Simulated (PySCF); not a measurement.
Caution: the highest occupied level lies above zero, a sign of self-interaction error and of too few diffuse functions.

Cartesian coordinates (Å):
SMILES: C=C[BH-]
```xyz
7

B      1.4648    -0.1261    -0.6645
C      0.3321     0.4692     0.1078
C     -0.9268    -0.0566     0.3496
H      1.5339    -1.1880    -1.2438
H      0.4900     1.4575     0.5563
H     -1.2160    -1.0313    -0.0381
H     -1.6780     0.4753     0.9328
```
Charge -1, spin multiplicity 3.

### Question
Estimate the highest occupied spin orbital and total energy that PBE0-D3(BJ)/def2-TZVPD run with PySCF returns for this input.

### Answer

```yaml
highest_occupied_spin_orbital: 1.18 eV
total_energy: -103.2688 Ha
```
